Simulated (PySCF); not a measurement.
GaH6NO, neutral, multiplicity 1. Atoms are numbered in the order given.

```xyz
9

Ga    -0.4384     0.2882     0.0000
H     -1.1865     0.4091     1.3855
H     -1.1865     0.4091    -1.3855
O      1.3353     0.7839     0.0000
H      1.5333     1.7242     0.0000
N      0.3162    -1.6877     0.0000
H      1.3130    -1.4462     0.0000
H      0.1106    -2.2440    -0.8294
H      0.1106    -2.2440     0.8294
```

Geometry: ωB97X-D3(BJ)/def2-SVP.

All values below come from CAM-B3LYP/def2-TZVPD (PySCF).

Symmetry labels are those of the subgroup Cs that the program uses (full group Cs).

List the valence orbital energies around the gap with their symmetry. (Estimate from the structure and the level; the computed values follow.)


| orbital | symmetry | energy (eV) |
|---|---|---|
| HOMO−7 | A' | -16.57 |
| HOMO−6 | A" | -16.49 |
| HOMO−5 | A' | -14.83 |
| HOMO−4 | A' | -12.64 |
| HOMO−3 | A' | -11.19 |
| HOMO−2 | A" | -10.04 |
| HOMO−1 | A' | -9.63 |
| HOMO | A" | -8.46 |
| LUMO | A' | 0.20 |
| LUMO+1 | A' | 0.90 |
| LUMO+2 | A' | 1.50 |
| LUMO+3 | A" | 1.90 |
